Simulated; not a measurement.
A set of 12 reactions (hydrolysis), with CCSD(T)/CBS values in kJ/mol:

```json
{"reaction": "`[SiH3][GeH2][SH]` + H₂O → `[OH][GeH2][SiH3]` + H₂S", "ΔE": "33.0"}
{"reaction": "`C[S][Mg][OH]` + H₂O → `[OH][Mg][OH]` + CH₃SH", "ΔE": "-1.9"}
{"reaction": "`OCC[SiH2]Cl` + H₂O → `OCC[SiH2]O` + HCl", "ΔE": "1.0"}
{"reaction": "`[NH2][In]([NH2])[NH2]` + H₂O → `[NH2][In]([NH2])[OH]` + NH₃", "ΔE": "-21.2"}
{"reaction": "`C[Si@H](F)[C@@H](F)Cl` + H₂O → `OC(F)Cl` + `C[SiH2]F`", "ΔE": "25.9"}
{"reaction": "`Ic1ccc2ccccc2c1` + H₂O → `Oc1ccc2ccccc2c1` + HI", "ΔE": "28.7"}
{"reaction": "`C=N[SiH](F)CCl` + H₂O → `C=N[SiH](O)F` + `CCl`", "ΔE": "-115.3"}
{"reaction": "`[SH][GeH2][SH]` + H₂O → `[OH][GeH2][SH]` + H₂S", "ΔE": "17.0"}
{"reaction": "`[CH3][Ga]([NH2])[OH]` + H₂O → `[CH3][Ga]([OH])[OH]` + NH₃", "ΔE": "-20.3"}
{"reaction": "`[CH3][Al]([Cl])[O][SiH3]` + H₂O → `[CH3][Al]([OH])[O][SiH3]` + HCl", "ΔE": "30.9"}
{"reaction": "`CCCCCCCCCCS` + H₂O → `CCCCCCCCO` + `CCS`", "ΔE": "56.6"}
{"reaction": "`[CH3][Al]([OH])[SiH2]F` + H₂O → `[CH3][Al]([OH])[SiH2]O` + H–F", "ΔE": "48.3"}
```

Computed with an electronic-structure code on PBE0-D4/def2-TZVP structures; ΔE is electronic, products minus reactants. CCSD(T)/CBS adds triple-zeta CCSD(T) − MP2 to the extrapolated MP2 energy (def2 sets, frozen cores). This one scheme is used for every species. DFT in def2-TZVPP. B3LYP here is the variant with VWN-RPA as its local correlation; programs differ in this. Elements past krypton have def2 core potentials. For Ga, Ge, I, In, Mg outer-core shells are correlated without core-valence functions, which leaves a few kJ/mol of doubt a bond. Scalar relativity is left out up to krypton. Each species was taken in one conformer, which may not be the lowest.

Task: Give the mean, mean absolute and largest difference (level minus CCSD(T)/CBS, kJ/mol) for: PBE-D4, r2SCAN-D4, PBE0-D4, B3LYP-D4, ωB97M-V, PBE, r2SCAN, PBE0, B3LYP, MP2/def2-TZVPP, CCSD/def2-TZVPP, HF/def2-QZVPP, MP2/def2-QZVPP, SCS-MP2/def2-QZVPP. (An estimate is asked.)

Result: The calculation gave: 
```csv
level,mean,mean absolute,largest
PBE-D4,-2.9,6.4,-19.0
r2SCAN-D4,-6.5,6.7,-23.3
PBE0-D4,-1.6,5.7,-19.5
B3LYP-D4,-5.9,6.3,-17.2
ωB97M-V,-5.3,5.5,-20.1
PBE,-5.5,7.4,-24.7
r2SCAN,-7.3,7.6,-24.7
PBE0,-4.1,6.0,-24.7
B3LYP,-10.2,11.0,-26.7
MP2/def2-TZVPP,-0.9,3.2,11.4
CCSD/def2-TZVPP,-5.4,5.4,-11.4
HF/def2-QZVPP,-12.1,13.7,-32.2
MP2/def2-QZVPP,1.6,2.8,15.6
SCS-MP2/def2-QZVPP,-2.3,3.8,7.5
```

The largest T1 diagnostic in the set is 0.015, for `[NH2][In]([NH2])[OH]` (customary mark 0.02).

CCSD(T)/CBS is a level of theory with its own doubt, and the functionals carry their triple-zeta basis error, so these figures describe this set and don't rank the functionals.

Wall-clock times of runs on species here (2 to 33 atoms): PBE-D4/def2-TZVPP single point (34 runs), 0.2 to 10 s each on 2 to 11 threads, plus one NVIDIA H100 GPU for 4 of the runs; B3LYP-D4/def2-TZVPP single point (34 runs), 0.25 to 17 s each on 2 to 11 threads, plus one NVIDIA H100 GPU for 4 of the runs; MP2/def2-QZVPP single point (25 runs), 8 to 57 s each on 2 to 11 threads, plus one NVIDIA H100 GPU for 4 of the runs; PBE0-D4/def2-TZVP vibrational analysis (26 runs), 0.8 s to 7.2 min each on 2 to 4 threads. They ran on various AMD EPYC, Arm Neoverse and Intel Xeon processors (where recorded). Some hosts and some GPUs were shared, so the times are rough. The program was a development build.
